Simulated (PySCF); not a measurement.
Intended: H$_{7}$AlN$_{2}$O$_{2}$Si, singlet, at a GFN2-xTB geometry (such geometries of metal compounds can be far from the true shape), CASSCF(2,4)/STO-3G (PySCF).

PySCF was given this input:
```python
from pyscf import gto, scf, mcscf
import numpy

mol = gto.M(
    atom='''
Si   -1.565610    0.806415    0.497000
N    -3.020231   -0.107023    0.684401
N    -0.448067   -0.315283   -0.202775
Al    1.343564   -0.306275   -0.371285
O     1.988550   -1.556263   -1.227709
O     2.295965    0.865967    0.298899
H    -0.951658    1.324877    1.730679
H    -1.946203    1.914847   -0.389500
H    -3.847614    0.384310    0.978744
H    -2.967274   -0.992981    1.162223
H    -0.895369   -1.042411   -0.742280
H     2.674833   -2.078351   -1.615277
H     2.387470    1.659980    0.803211
''',
    basis='sto-3g',
    charge=0,
    spin=0,
    verbose=4,
)

mf = scf.RHF(mol)
mf.kernel()
mc = mcscf.CASSCF(mf, 4, 2)
mc.fix_spin_(ss=0.0)
mc.max_cycle_macro = 1
mc.kernel()
occ = numpy.linalg.eigvalsh(mc.fcisolver.make_rdm1(mc.ci, mc.ncas, mc.nelecas))[::-1]
ss = mc.fcisolver.spin_square(mc.ci, mc.ncas, mc.nelecas)[0]
print('natural occupations', occ.round(4), ' <S^2>', round(ss, 4))
```

Output, abridged:

```
******** <class 'pyscf.mcscf.mc1step.CASSCF'> ********
CAS (1e+1e, 4o), ncore = 31, nvir = 10
max_cycle_macro = 1
max_cycle_micro = 4
conv_tol = 1e-07
conv_tol_grad = None
orbital rotation max_stepsize = 0.02
orbital rotation threshold for CI restart = 0.01
augmented hessian ah_max_cycle = 30
augmented hessian ah_conv_tol = 1e-12
augmented hessian ah_linear dependence = 1e-14
augmented hessian ah_level shift = 1e-08
augmented hessian ah_start_tol = 2.5
augmented hessian ah_start_cycle = 3
augmented hessian ah_grad_trust_region = 3
kf_trust_region = 3
kf_interval = 4
ci_response_space = 4
ci_grad_trust_region = 3
with_dep4 0
natorb = False
canonicalization = True
sorting_mo_energy = False
ao2mo_level = 2
internal_rotation = False
******** <class 'pyscf.fci.addons.SpinPenaltyFCISolver'> ********
max. cycles = 50
conv_tol = 1e-08
davidson only = True
linear dependence = 1e-12
level shift = 0.001
max iter space = 12
nroots = 1
pspace_size = 400
spin = None
CASCI E = -783.960428720644  S^2 = 0.0000000
Set conv_tol_grad to 0.000316228
macro iter   1 ( 21 JK    4 micro), CASSCF E = -783.961410314359  dE = -9.81593714e-04  S^2 = 0.0000000
               |grad[o]|=0.00226  |grad[c]|=0.0235  |ddm|=0.0276  |maxRot[o]|=0.215
1-step CASSCF not converged,   1 macro ( 21 JK   4 micro) steps
CASSCF canonicalization
Density matrix diagonal elements [1.99731796e+00 1.48097435e-03 1.09545384e-03 1.05608209e-04]
CASSCF energy = -783.961410314359
CASCI E = -783.961410314359  E(CI) = -1.27426700039621  S^2 = 0.0000000
natural occupations [1.9975e+00 2.4000e-03 1.0000e-04 0.0000e+00]  <S^2> 0.0
```

### Question
Diagnose this run.

### Answer
max_cycle_macro is too small. The run doesn't converge: `1-step CASSCF not converged,   1 macro ( 21 JK   4 micro) steps`. Mend: leave the default.
```diff
 mc.fix_spin_(ss=0.0)
-mc.max_cycle_macro = 1
 mc.kernel()
```
The mended run converges to -783.97116 Eh.
